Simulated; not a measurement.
U LXIX, 24 electrons, occupied as [Ar] 3d6.

Calculated with a radial shooting solver on a logarithmic mesh with Libxc functionals: Dirac Kohn-Sham, BLYP, spin-unpolarised, spherical densities, finite nucleus; open shells fill j = l - 1/2 first; Fermi nuclear charge, rms radius 5.8571 fm.

Energy parts (hartree):
| part | energy |
|---|---|
| total | -23293.3753 |
| kinetic | 29348.9462 |
| electron-nucleus | -55298.6167 |
| Hartree | 2947.0688 |
| exchange-correlation | -290.7736 |

Orbitals (lengths in bohr, moments of r in powers of bohr):
orbital  occ.  eigenvalue (hartree)       <r^4>  small-component weight
1s1/2       2             -4434.532   1.961e-07                1.27e-01
2s1/2       2             -973.5332  0.00002605                3.02e-02
2p1/2       2             -947.3967  0.00001483                3.04e-02
2p3/2       4             -805.4280  0.00002774                2.57e-02
3s1/2       2             -364.3389   0.0008063                1.11e-02
3p1/2       2             -353.3326   0.0006688                1.11e-02
3p3/2       4             -317.6529    0.001017                9.83e-03
3d3/2       4             -301.5494   0.0006064                9.61e-03
3d5/2       2             -294.0191   0.0006833                9.30e-03

The highest occupied level is 3d5/2 at -8000.7 eV. The density falls to 0.001 e/bohr^3 at r = 0.49 bohr. Summed over all electrons, <r^2> = 0.3355 bohr^2, which gives a Langevin (diamagnetic) susceptibility term of -0.266 x 10^-6 cm^3/mol. For comparison, the ionisation energy in NIST's Atomic Spectra Database is 8090 eV (theoretical). In exact Kohn-Sham theory the highest level is minus the ionisation energy; the functional's error, spin-orbit coupling or QED terms that a run lacks, the filling of open shells and the uncertainty of a tabulated value can all part the two. The electron density at the nucleus is 6.086e+06 e/bohr^3.

Beside tabulated values, note that spin-unpolarised runs miss the spin-polarisation part of the exchange energy of open shells.

Run time: the run behind this took 0.06 s of wall time on one thread (processor not recorded).
